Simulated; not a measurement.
Cd I, 48 electrons, occupied as [Kr] 4d10 5s2. Calculated with a radial shooting solver on a logarithmic mesh with Libxc functionals: Dirac Kohn-Sham, exchange-only B88, spin-unpolarised, spherical densities, point nucleus.

Normalised radial functions P(r) = r R(r) (large component), r in bohr:

```
   r/bohr * 4p3/2 (the largest magnitude, 1.16, reaches the edge; | marks zero)
 0.004497                             *
 0.005998                             *
 0.007999                             |*
  0.01076                             |*
  0.01434                             | *
  0.01913                             |  *
  0.02572                             |   *
  0.03431                             |     *
  0.04613                             |       *
  0.06152                             |         *
  0.08205                             |        *
   0.1103                             |    *
   0.1471                           * |
   0.1962                   *         |
   0.2638              *              |
   0.3519                   *         |
   0.4694                             |   *
    0.631                             |                   *
   0.8417                             |                          *
    1.123                             |                     *
    1.509                             |           *
    2.013                             |    *
    2.685                             |*
     3.61                             *
    4.814                             *
    6.421                             *
    8.633                             *
```

4p3/2: eigenvalue -64.046 eV, 2 radial nodes at r = 0.138, 0.434 bohr, <r> = 0.970 bohr, 90 % of the charge inside 1.44 bohr.

Run time: the run behind this took 0.18 s of wall time on one thread of Arm Neoverse N1. The host was shared with other jobs, which can slow a run.
